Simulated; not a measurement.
Geometry optimisation, RKS PBE-D4/6-31G*.

The input (input.yaml):

```yaml
crystal:
  periodic: [false, false, false]
  atoms:
    - { symbol: B, position_ang: [0.087719, 0.588914, -0.07242] }
    - { symbol: F, position_ang: [-0.398455, -0.787537, 1.984664] }
    - { symbol: F, position_ang: [1.36395, 0.213423, -0.21693] }
    - { symbol: H, position_ang: [-0.781074, 0.090573, -0.735198] }
    - { symbol: O, position_ang: [-0.253597, 1.649041, 0.755572] }
    - { symbol: C, position_ang: [0.782675, 2.230851, 1.570446] }
    - { symbol: H, position_ang: [1.400523, 1.449886, 2.043288] }
    - { symbol: H, position_ang: [1.428945, 2.889157, 0.966839] }
    - { symbol: H, position_ang: [0.28383, 2.830074, 2.347702] }
    - { symbol: H, position_ang: [-0.954616, -0.032783, 1.996837] }
basis:
  gaussian: { orbitals: "6-31G*" }
hamiltonian:
  xc: pbe
  dispersion: d4
relax:
  f_tol: 0.03
  max_steps: 50
```

Launched with:

```bash
$ dft run input.yaml --threads 2 --pin off --max-ram 3072MiB --backend cpu --events-out ev --progress --plain --runs-dir out
```

Problem. Where does it end, and by what steps?

Solution. The run converged. After 18 steps the energy has fallen by 0.075 eV; H7 moved furthest, 0.44 Å.

| step | energy less start (eV) | largest force component (eV/Å) | accepted |
| --- | --- | --- | --- |
| 0 | 0.0000 | 0.617 | yes |
| 1 | -0.0322 | 0.840 | yes |
| 2 | -0.0379 | 0.782 | yes |
| 3 | -0.0561 | 0.231 | yes |
| 4 | -0.0563 | 0.213 | yes |
| 5 | -0.0623 | 0.165 | yes |
| 6 | -0.0645 | 0.072 | yes |
| 7 | -0.0661 | 0.077 | yes |
| 8 | -0.0677 | 0.128 | yes |
| 9 | -0.0688 | 0.140 | yes |
| 10 | -0.0699 | 0.208 | yes |
| 11 | -0.0705 | 0.195 | yes |
| 12 | -0.0715 | 0.120 | yes |
| 13 | -0.0712 | 0.226 | no |
| 14 | -0.0735 | 0.054 | yes |
| 15 | -0.0740 | 0.054 | yes |
| 16 | -0.0744 | 0.040 | yes |
| 17 | -0.0745 | 0.030 | yes |
| 18 | -0.0747 | 0.019 | yes |

```xyz
10
Properties=species:S:1:pos:R:3
B 0.071 0.655 -0.184
F -0.320 -0.724 2.249
F 1.355 0.521 -0.532
H -0.796 0.081 -0.783
O -0.293 1.485 0.844
C 0.734 2.137 1.631
H 1.112 1.419 2.377
H 1.562 2.485 0.994
H 0.259 2.992 2.135
H -0.725 0.071 1.910
```

Whether the end is a true minimum wasn't checked by a vibrational analysis.

Time of the run: 32 s on 2 threads of Arm Neoverse V2, with other jobs on the host, peak memory 0.13 GiB.
